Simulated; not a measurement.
Results of a calculation; reference values are marked as such.
Lv9+, 107 electrons, occupied as [Xe] 4f14 5d10 5f14 6s1 6p6 6d8 (not the ground configuration). Level of theory: scalar-relativistic Kohn-Sham, BLYP, spin-polarised, spherical densities, finite nucleus; open shells are filled with parallel spins first (spin-orbit coupling, left out, can overturn this in heavy ions); Fermi nuclear charge, rms radius 6.12 fm (estimated from 0.836 A^(1/3) + 0.57 fm) (a radial shooting solver on a logarithmic mesh with Libxc functionals).

Radial electron density D(r) = 4 pi r^2 rho(r):

```
   r/bohr * D(r) (the largest magnitude, 247, reaches the edge; | marks zero)
 0.001198 |                     *
 0.001598 |                           *
 0.002131 |                                *
 0.002842 |                                     *
 0.003791 |                                        *
 0.005097 |                                         *
 0.006798 |                                       *
 0.009067 |                                   *
  0.01209 |                                 *
  0.01613 |                                      *
  0.02169 |                                                *
  0.02892 |                                                      *
  0.03858 |                                                 *
  0.05145 |                                          *
  0.06862 |                                                 *
  0.09226 |                                                     *
   0.1231 |                                         *
   0.1641 |                                      *
   0.2189 |                                         *
    0.292 |                        *
   0.3894 |                 *
   0.5236 |                 *
   0.6983 |          *
   0.9314 |     *
    1.242 |   *
    1.657 |*
    2.228 *
    2.971 *
    3.963 *
```

D(r) has 5 maxima, at r = 0.00463, 0.0292, 0.0859, 0.200, 0.461 bohr, and minima at 0.0113, 0.0523, 0.146, 0.377 bohr, inside which lie 1.76, 10.46, 30.15, 62.66 electrons.

Cost: the calculation behind this needed 0.35 s of wall time on one thread (processor not recorded).
